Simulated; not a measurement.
Start from `B[SiH](C)[SiH3]` and change one atom or group to get `C[SiH]([SiH3])[SiH3]`.

PBE0-D4/def2-TZVP geometries, multiplicity 1.

| property | `B[SiH](C)[SiH3]` |
| --- | --- |
| HOMO–LUMO gap (PBE/def2-TZVPP) / eV | 3.27 |
| LUMO energy (B3LYP/def2-TZVPP) / eV | -2.54 |
| size of the dipole moment (B3LYP/def2-TZVPP) / D | 0.99 |
| HOMO energy (PBE/def2-TZVPP) / eV | -6.55 |
| size of the dipole moment (PBE/def2-TZVPP) / D | 1.01 |
| LUMO energy (PBE/def2-TZVPP) / eV | -3.28 |

Problem. Give the same properties after the change, and the shifts. (An estimate is asked.)

Solution. Computed: 
```
                                        property  `C[SiH]([SiH3])[SiH3]`  shift
             HOMO–LUMO gap (PBE/def2-TZVPP) / eV                    5.61   2.34
             LUMO energy (B3LYP/def2-TZVPP) / eV                   -0.41   2.13
size of the dipole moment (B3LYP/def2-TZVPP) / D                    1.01   0.02
               HOMO energy (PBE/def2-TZVPP) / eV                   -6.66  -0.11
  size of the dipole moment (PBE/def2-TZVPP) / D                    1.05   0.04
               LUMO energy (PBE/def2-TZVPP) / eV                   -1.05   2.23
```

With PBE0 the HOMO falls by 0.11 eV and the LUMO rises by 2.10 eV, so the gap widens by about 2.21 eV. PBE moves the HOMO by -0.11 eV and ωB97M-V by -0.06 eV. The zero-point energy changes by 12.9 kJ/mol with +3 modes. Dipoles are sizes alone; their direction can turn.

B3LYP here is the variant with VWN-RPA as its local correlation; programs differ in this.

Positive LUMOs are unbound, so they and the gaps depend on the basis.

Wall-clock times of runs on species here (13 to 14 atoms): PBE0-D4/def2-TZVPP single point (2 runs), 3.3 to 4.3 s each; B97M-V/def2-TZVPP single point (2 runs), 9.5 to 11 s each; wB97M-V/def2-TZVPP single point (2 runs), 13 to 14 s each; PBE0-D4/def2-TZVP relaxation (2 runs), 22 to 26 s each; PBE0-D4/def2-TZVP vibrational analysis (2 runs), 2.6 to 3.7 min each. They ran on 4 threads of Arm Neoverse V1 (where recorded). Some hosts were shared, and the program was a development build.
